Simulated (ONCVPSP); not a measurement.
Scattering properties, ONCV potential for gallium

- Element: gallium (Ga)
- Generator: ONCVPSP 4.0.1
- Type: optimised norm-conserving Vanderbilt (ONCV)
- Functional: PBEsol
- Relativity: scalar-relativistic
- Frozen core: [Ar] 3d10
- Valence charge: 3
- Reference configuration: 4s2 4p1
- Partial waves: 4s: rc 1.65 bohr, ncon 4, nbas 7, qcut 4.8 1/bohr, 2 projectors, debl 3.7 Ha; 4p: rc 2.80 bohr, ncon 4, nbas 8, qcut 3.5 1/bohr, 2 projectors, debl 0.8 Ha; d scattering state at 0.21 Ha: rc 2.55 bohr, ncon 4, nbas 8, qcut 4.2 1/bohr, 1 projector
- Local potential: polynomial inside 1.25 bohr (lpopt 5, dvloc0 1 Ha)
- Core correction: none

The phase is arctan(r·R′/R) of the radial function R(r), unwrapped; energies in Ha, scanned from -2 to 5 Ha. A pole is an energy at which the radial function vanishes at the test radius. The pseudo phase is shifted by a multiple of π to meet the all-electron one at the reference energy, and phase errors are pseudo minus all-electron; the curves can meet again beyond the range given. Levels narrower than the energy grid can be missing from the lists of poles.

Problem. For each channel, where are the poles, and over which energies does the pseudopotential scatter like the atom?

Solution.

```tsv
channel	radius (bohr)	reference energy (Ha)	poles, all-electron	poles, pseudo	unbroken range about the reference energy with phases within 0.05 rad	phase error 1 Ha above the reference energy (rad)
s	1.68	-0.33	2.98	2.98, 3.60	below 3.6	-0.002
p	2.84	-0.09	0.53, 3.56	0.53, 3.15, 4.96	below 1.6	-0.000
d	2.59	0.21	-0.69, 1.76	1.29, 3.93	-0.4 to 0.5	-0.117
```

Note: no bound ghost flagged; GHOST(+) flagged for s at 97.6 eV.

Phases in the s channel:

```json
{"E (Ha)": "-1.98", "all-electron": "0.992", "pseudo": "0.985"}
{"E (Ha)": "-1.80", "all-electron": "0.932", "pseudo": "0.925"}
{"E (Ha)": "-1.62", "all-electron": "0.857", "pseudo": "0.851"}
{"E (Ha)": "-1.44", "all-electron": "0.762", "pseudo": "0.756"}
{"E (Ha)": "-1.26", "all-electron": "0.640", "pseudo": "0.635"}
{"E (Ha)": "-1.08", "all-electron": "0.482", "pseudo": "0.478"}
{"E (Ha)": "-0.90", "all-electron": "0.281", "pseudo": "0.279"}
{"E (Ha)": "-0.72", "all-electron": "0.040", "pseudo": "0.038"}
{"E (Ha)": "-0.54", "all-electron": "-0.222", "pseudo": "-0.223"}
{"E (Ha)": "-0.36", "all-electron": "-0.473", "pseudo": "-0.473"}
{"E (Ha)": "-0.18", "all-electron": "-0.686", "pseudo": "-0.687"}
{"E (Ha)": "0.00", "all-electron": "-0.857", "pseudo": "-0.858"}
{"E (Ha)": "0.18", "all-electron": "-0.989", "pseudo": "-0.990"}
{"E (Ha)": "0.36", "all-electron": "-1.092", "pseudo": "-1.093"}
{"E (Ha)": "0.54", "all-electron": "-1.173", "pseudo": "-1.174"}
{"E (Ha)": "0.72", "all-electron": "-1.237", "pseudo": "-1.239"}
{"E (Ha)": "0.90", "all-electron": "-1.290", "pseudo": "-1.292"}
{"E (Ha)": "1.08", "all-electron": "-1.334", "pseudo": "-1.335"}
{"E (Ha)": "1.26", "all-electron": "-1.371", "pseudo": "-1.373"}
{"E (Ha)": "1.44", "all-electron": "-1.403", "pseudo": "-1.404"}
{"E (Ha)": "1.62", "all-electron": "-1.430", "pseudo": "-1.432"}
{"E (Ha)": "1.80", "all-electron": "-1.455", "pseudo": "-1.456"}
{"E (Ha)": "1.98", "all-electron": "-1.477", "pseudo": "-1.478"}
{"E (Ha)": "2.16", "all-electron": "-1.496", "pseudo": "-1.498"}
{"E (Ha)": "2.34", "all-electron": "-1.515", "pseudo": "-1.516"}
{"E (Ha)": "2.52", "all-electron": "-1.532", "pseudo": "-1.533"}
{"E (Ha)": "2.70", "all-electron": "-1.548", "pseudo": "-1.548"}
{"E (Ha)": "2.88", "all-electron": "-1.563", "pseudo": "-1.563"}
{"E (Ha)": "3.06", "all-electron": "-1.577", "pseudo": "-1.577"}
{"E (Ha)": "3.24", "all-electron": "-1.591", "pseudo": "-1.591"}
{"E (Ha)": "3.42", "all-electron": "-1.605", "pseudo": "-1.605"}
{"E (Ha)": "3.60", "all-electron": "-1.619", "pseudo": "-4.700"}
{"E (Ha)": "3.78", "all-electron": "-1.632", "pseudo": "-4.771"}
{"E (Ha)": "3.96", "all-electron": "-1.646", "pseudo": "-4.785"}
{"E (Ha)": "4.14", "all-electron": "-1.661", "pseudo": "-4.799"}
{"E (Ha)": "4.32", "all-electron": "-1.675", "pseudo": "-4.813"}
{"E (Ha)": "4.50", "all-electron": "-1.691", "pseudo": "-4.827"}
{"E (Ha)": "4.68", "all-electron": "-1.708", "pseudo": "-4.843"}
{"E (Ha)": "4.86", "all-electron": "-1.726", "pseudo": "-4.860"}
```

The ONCVPSP run behind this took 4.1 s of wall time on one thread (processor not recorded).
